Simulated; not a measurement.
Question: These are the eigenvalues of the occupied orbitals of an atom or ion with whole-number occupations (eV). Method: Dirac Kohn-Sham, LDA (Slater exchange, Perdew-Wang correlation), spin-unpolarised, spherical densities, finite nucleus; Fermi nuclear charge, rms radius of each element as measured or else 0.836 A^(1/3) + 0.57 fm; computed with a radial shooting solver on a logarithmic mesh with Libxc functionals.

| orbital | eigenvalue |
|---|---|
| 1s1/2 | -157044.1 |
| 2s1/2 | -30838.66 |
| 2p1/2 | -29938.51 |
| 2p3/2 | -22754.38 |
| 3s1/2 | -8101.921 |
| 3p1/2 | -7673.179 |
| 3p3/2 | -5966.053 |
| 3d3/2 | -5289.896 |
| 3d5/2 | -4972.493 |
| 4s1/2 | -2230.466 |
| 4p1/2 | -2026.868 |
| 4p3/2 | -1555.136 |
| 4d3/2 | -1234.290 |
| 4d5/2 | -1152.645 |
| 4f5/2 | -729.5250 |
| 4f7/2 | -706.3198 |
| 5s1/2 | -553.8998 |
| 5p1/2 | -467.1134 |
| 5p3/2 | -339.9209 |
| 5d3/2 | -213.0130 |
| 5d5/2 | -194.4447 |
| 6s1/2 | -109.6972 |
| 6p1/2 | -82.2125 |
| 6p3/2 | -60.5106 |
| 5f5/2 | -52.0538 |
| 5f7/2 | -48.9981 |
| 6d3/2 | -30.4381 |
| 7s1/2 | -29.7106 |

Which element is it, and in what charge state? The configuration may be excited. Open shells, if any, fill j = l - 1/2 first.

Answer: Z = 104, rutherfordium, charge +3: Rf3+ in [Hg] 5f14 6p4 7s1 6d2. The list shows which subshells hold electrons but not how many an open one holds; the 1s level, -5771.3 hartree, gives Z - s = 107.4 by -(Z - s)^2/2, which with screening and relativity narrows Z to a few neighbours, and the depths of the outer levels then fix element, charge and occupations together.

The run behind this took 0.22 s of wall time on one thread (processor not recorded).
